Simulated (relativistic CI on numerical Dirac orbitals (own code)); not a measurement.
What each ingredient does to the levels of Fl⁶⁹⁺

Base calculation: Dirac-Coulomb-Breit CI, orbitals from a KLI potential per configuration, a model potential for QED, unscaled Slater integrals.

Configuration list (outside the closed core [Ar] 3d10): 4s²4p⁶4d⁹, 4s²4p⁶4d⁸4f, 4s²4p⁵4d¹⁰, 4s²4p⁵4d⁹4f, 4s4p⁶4d¹⁰, 4s4p⁶4d⁹4f, 4s²4p⁶4d⁸5s, 4s²4p⁶4d⁷4f5s, 4s²4p⁶4d⁸5p, 4s²4p⁶4d⁸5d, 4s²4p⁵4d⁹5s, 4s²4p⁶4d⁷5s², 4s²4p⁶4d⁶4f5s², 4s²4p⁵4d⁷4f5s², 4s4p⁶4d⁷4f5s². Double excitations out of closed p, d and f shells are left out; levels of such configurations are missing from the list, as are those of other unlisted configurations, and high levels can miss mixing partners.

The lowest level and the first level of each name with at least 55 % of one term (blank where a level has no safe partner in the second run):

| Level | Base (eV) | Shift (eV) |
| --- | --- | --- |
| 4s²4p⁶4d⁹ ²D5/2 | 0.000 | 0.000 |
| 4s²4p⁶4d⁹ ²D3/2 | 165.712 | -0.117 |
| 4s²4p⁶4d⁸4f ⁴I°15/2 | 440.453 | +0.980 |
| 4s²4p⁶4d⁸4f ⁴H°13/2 | 444.998 | +0.587 |
| 4s²4p⁵4d¹⁰ ²P°3/2 | 520.511 | +2.039 |
| 4s²4p⁶4d⁸4f ⁴F°3/2 | 546.734 | +1.789 |
| 4s²4p⁶4d⁸4f ⁴I°11/2 | 554.855 | +0.842 |
| 4s²4p⁶4d⁸4f ²K°13/2 | 558.991 | +0.383 |
| 4s²4p⁶4d⁸4f ²I°11/2 | 575.106 | -1.179 |
| 4s²4p⁶4d⁸4f ⁴I°13/2 | 605.979 | +0.895 |
| 4s²4p⁶4d⁸4f ²K°15/2 | 610.489 | +0.379 |

At this charge energies of transitions that change n are usually good to better than 1 %, and those within a shell (Δn = 0) to a few per cent.

(1) One thing was changed in a second run, which moved the levels as shown. Which?
A. configuration mixing switched off
B. Breit term removed
C. valence Slater integrals scaled by 0.9
D. QED terms removed
E. only the first 3 configurations

Answers

(1) C. Valence Slater integrals scaled by 0.9. Scaling acts on the splittings between terms and on the mixing, and leaves the fine structure of pure LS terms nearly alone; in jj coupling it moves the levels of one term differently.

LS names give the leading component of a level, which can be under half, so a name can repeat, a term be missing and a line seem to break the LS rules.

Two timed runs behind this needed 2 s of wall time each, on one thread of Arm Neoverse V1. The hosts were shared with other jobs, which can slow a run.
